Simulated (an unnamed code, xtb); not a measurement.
**Two isomers of C3H12Si2**

We compare X, `CC[SiH2]C[SiH3]`, a singlet, with Y, `C[Si](C)(C)[SiH3]`, a singlet. Both are isolated molecules in the gas phase, relaxed with B3LYP/def2-SVP, each in the lowest conformer that the search found.

Question: Estimate E(Y) − E(X) at the level CCSD(T)/def2-SVP + ΔMP2/def2-TZVPP.

Answer: Calculated at CCSD(T)/def2-SVP + ΔMP2/def2-TZVPP: E(Y) − E(X) = −10.8 kcal/mol, so structure Y lies lower.

How the difference moves with the method:

| level | geometry | E(Y) − E(X) (kcal/mol) | departure from the last row (kcal/mol) | job, with rough time for the two |
| --- | --- | --- | --- | --- |
| GFN2-xTB | GFN2-xTB | +9.8 | +20.6 | optimisation |
| HF/STO-3G | GFN2-xTB | −15.5 | −4.6 | single point, 0.52 s |
| r2SCAN-D4/def2-SVP | GFN2-xTB | −11.0 | −0.2 | single point, 5.2 s |
| B3LYP/def2-SVP | B3LYP/def2-SVP | −10.4 | +0.5 | optimisation, 45 s |
| HF/def2-SVP | B3LYP/def2-SVP | −7.5 | +3.3 | part of the CCSD(T) run |
| MP2/def2-SVP | B3LYP/def2-SVP | −8.5 | +2.4 | part of the CCSD(T) run |
| CCSD(T)/def2-SVP | B3LYP/def2-SVP | −8.7 | +2.2 | single point |
| CCSD(T)/def2-SVP + ΔMP2/def2-TZVPP | B3LYP/def2-SVP | −10.8 |  | single point, 46 s |

As drawn, Y has 1 Si–Si, 2 C–H in place of 1 C–C, 2 Si–H.

GFN2-xTB puts the two in the other order. The largest departure from CCSD(T)/def2-SVP + ΔMP2/def2-TZVPP is that of GFN2-xTB, 20.6 kcal/mol. The last row adds to CCSD(T) the change of the MP2 difference between the two basis sets, here −2.2 kcal/mol.

With thermal terms from frequencies at re-optimised GFN2-xTB minima (ideal gas, soft modes damped towards free rotors, one conformer each, 298.15 K, 1 atm): on the last row, ΔE + ΔZPE = −9.5, ΔH = −8.5, ΔG = −10.0 kcal/mol.

The correlated steps freeze 13 core orbitals. Codes used: unnamed code, xtb 6.7.1; the last row on 2 threads of Intel(R) Xeon(R) 6975P-C (Granite Rapids) on a shared host.

Wall time of the runs with 17 atoms in the input: unnamed code (10 runs), 0.24 to 29 s each. They ran on 2 threads of Intel Xeon 6975P-C (Granite Rapids). Each time covers all that its run computed. The machines were shared with other jobs. The unnamed code was a development build.
